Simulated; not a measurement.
Species: Pa2+. Configuration: [Rn] 5f2 6d1. Calculated with a radial shooting solver on a logarithmic mesh with Libxc functionals: Dirac Kohn-Sham, PBEsol, spin-unpolarised, spherical densities, point nucleus; open shells are shared between the two j in proportion to 2j + 1; speed of light set to 274.072 atomic units (2 times the physical value, a model run).

Normalised radial functions P(r) = r R(r) (large component), r in bohr:

r,6s1/2,5f5/2,6d5/2
0.001018,0.0351,0.0000,0.0000
0.001379,0.0451,0.0000,0.0000
0.001885,0.0575,0.0000,0.0000
0.002554,0.0716,0.0000,0.0001
0.003489,0.0872,0.0000,0.0001
0.004729,0.1015,0.0000,0.0003
0.00646,0.1115,0.0000,0.0007
0.008755,0.1108,0.0001,0.0017
0.01196,0.0910,0.0002,0.0039
0.01621,0.0455,0.0006,0.0086
0.02215,-0.0299,0.0018,0.0182
0.03001,-0.1167,0.0050,0.0357
0.041,-0.1766,0.0138,0.0651
0.05557,-0.1461,0.0345,0.1038
0.07592,0.0089,0.0804,0.1393
0.1029,0.2008,0.1629,0.1370
0.1406,0.2300,0.2875,0.0577
0.1905,-0.0283,0.4084,-0.0872
0.2603,-0.3325,0.4345,-0.2006
0.3527,-0.2114,0.2616,-0.1372
0.478,0.2926,-0.1163,0.1023
0.6531,0.4995,-0.5711,0.3107
0.8851,-0.0192,-0.8604,0.2318
1.209,-0.7412,-0.8770,-0.1335
1.639,-0.9241,-0.6870,-0.5159
2.239,-0.5880,-0.4222,-0.6862
3.034,-0.2151,-0.2047,-0.5823
4.145,-0.0403,-0.0712,-0.3359
5.618,-0.0036,-0.0169,-0.1293
7.675,-0.0001,-0.0021,-0.0271

6s1/2: eigenvalue -48.937 eV, 5 radial nodes at r = 0.0198, 0.0749, 0.186, 0.404, 0.878 bohr, <r> = 1.67 bohr, 90 % of the charge inside 2.37 bohr. 5f5/2: eigenvalue -19.077 eV, 1 radial node at r = 0.441 bohr, <r> = 1.39 bohr, 90 % of the charge inside 2.23 bohr. 6d5/2: eigenvalue -14.488 eV, 3 radial nodes at r = 0.160, 0.426, 1.10 bohr, <r> = 2.72 bohr, 90 % of the charge inside 4.04 bohr.

Time and hardware: the calculation behind this took 0.25 s of wall time on one thread (processor not recorded).
